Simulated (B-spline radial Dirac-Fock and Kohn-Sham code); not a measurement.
Magnetic form factor of the 6d shell of Es

System: atomic einsteinium, configuration [Rn] 5f10 6d1 7s2 (not the ground configuration).

Method: relativistic Hartree-Fock (Dirac-Fock) wave functions, averaged over the configuration. Computed with an atomic code on a B-spline grid. ⟨j_K⟩ is the integral of the 6d radial density with the spherical Bessel function j_K(4πsr), s = sin θ/λ.

| s (Å⁻¹) | ⟨j0⟩ | ⟨j2⟩ | ⟨j4⟩ |
| --- | --- | --- | --- |
| 0 | 1.0000 | 0.0000 | 0.0000 |
| 0.05 | 0.8084 | 0.0724 | 0.0030 |
| 0.1 | 0.4476 | 0.1776 | 0.0276 |
| 0.15 | 0.1760 | 0.2078 | 0.0660 |
| 0.2 | 0.0359 | 0.1781 | 0.0932 |
| 0.25 | -0.0179 | 0.1284 | 0.1017 |
| 0.3 | -0.0283 | 0.0815 | 0.0959 |
| 0.35 | -0.0213 | 0.0453 | 0.0823 |
| 0.4 | -0.0097 | 0.0208 | 0.0658 |
| 0.45 | 0.0005 | 0.0060 | 0.0496 |
| 0.5 | 0.0075 | -0.0016 | 0.0353 |
| 0.6 | 0.0123 | -0.0043 | 0.0144 |
| 0.7 | 0.0098 | -0.0005 | 0.0034 |
| 0.8 | 0.0051 | 0.0035 | -0.0008 |
| 0.9 | 0.0013 | 0.0056 | -0.0011 |
| 1 | -0.0008 | 0.0059 | 0.0001 |
| 1.1 | -0.0014 | 0.0050 | 0.0017 |
| 1.2 | -0.0011 | 0.0035 | 0.0029 |
| 1.4 | 0.0005 | 0.0009 | 0.0036 |
| 1.6 | 0.0017 | -0.0003 | 0.0027 |

Radial moments of the shell: ⟨r²⟩ = 11.85, ⟨r⁴⟩ = 293.1, ⟨r⁶⟩ = 13360 in powers of bohr.
